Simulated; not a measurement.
`C[N](C)[GeH]` + CH₃OH → `C[O][GeH]` + `CNC`  (ligand exchange at a Ge–N bond)

Gas-phase electronic energies from the program, PBE0-D4/def2-TZVP geometries. CBS: MP2 limit from def2 TZ/QZ plus the TZ coupled-cluster correction, frozen cores. This one scheme is used for every species. Functionals use def2-TZVPP. HSE06 is defined as in plane-wave codes. For Ge outer-core shells are correlated without core-valence functions, which leaves a few kJ/mol of doubt a bond. Scalar relativity is left out up to krypton.

```
             level  ΔE (kJ/mol)  difference from CCSD(T)/CBS
            PBE-D4          4.2                         -3.9
           BLYP-D4         -0.2                         -8.3
          HSE06-D4          4.6                         -3.5
            revPBE         -2.4                        -10.5
         CAM-B3LYP         -6.9                        -15.0
     HF/def2-TZVPP        -15.0                        -23.1
    MP2/def2-TZVPP         11.1                          3.0
SCS-MP2/def2-TZVPP          5.5                         -2.6
   CCSD/def2-TZVPP          3.3                         -4.8
CCSD(T)/def2-TZVPP          6.9                         -1.2
       CCSD(T)/CBS          8.1                            0
```

(1) What do rigid-rotor, harmonic-oscillator terms from PBE0-D4/def2-TZVP frequencies (298.15 K, 1 bar) make of the CCSD(T)/CBS value? (Estimate.)

Largest T1 diagnostic among the species: 0.016.

Answers

(1) Computed: ΔZPE = +0.1 kJ/mol, ΔH = +7.8 kJ/mol, ΔS = 7 J/(mol·K), ΔG = +5.7 kJ/mol.

The D4 term adds +5.9 kJ/mol with B3LYP and +3.2 kJ/mol with PBE0; it sums over pairs of atoms, weighted by their polarisabilities, and B3LYP, whose exchange is more repulsive, gets the larger term. Leaving LDA and LC-ωPBE aside and taking each functional with its dispersion term where it has one, the values, not all of them listed here, spread over 10.5 kJ/mol, from B97M-V to PBE-QIDH. LDA lies +9.4 kJ/mol from PBE without D4.

B3LYP here is the variant with VWN-RPA as its local correlation; programs differ in this.

CCSD(T)/CBS has its own doubt, a few kJ/mol and more with outer-core shells, so smaller differences from it don't rank the levels.

Wall times of runs on species here (6 to 11 atoms): LC-wPBE/def2-TZVPP single point, 1.1 s on 4 threads; PBE0-D4/def2-TZVPP single point (4 runs), 1.2 to 2.4 s each on 2 to 4 threads; PBE-D4/def2-TZVPP single point (4 runs), 1.1 to 2 s each on 2 to 4 threads; B97M-V/def2-TZVPP single point (4 runs), 3 to 8 s each on 2 to 4 threads; PBE0-D4/def2-TZVP relaxation (4 runs), 6 to 17 s each on 2 to 4 threads; PBE0-D4/def2-TZVP vibrational analysis (4 runs), 29 to 74 s each on 2 to 4 threads. The processor was AMD EPYC 9R45 (where recorded). Some hosts were shared with other jobs. The program was a development build.
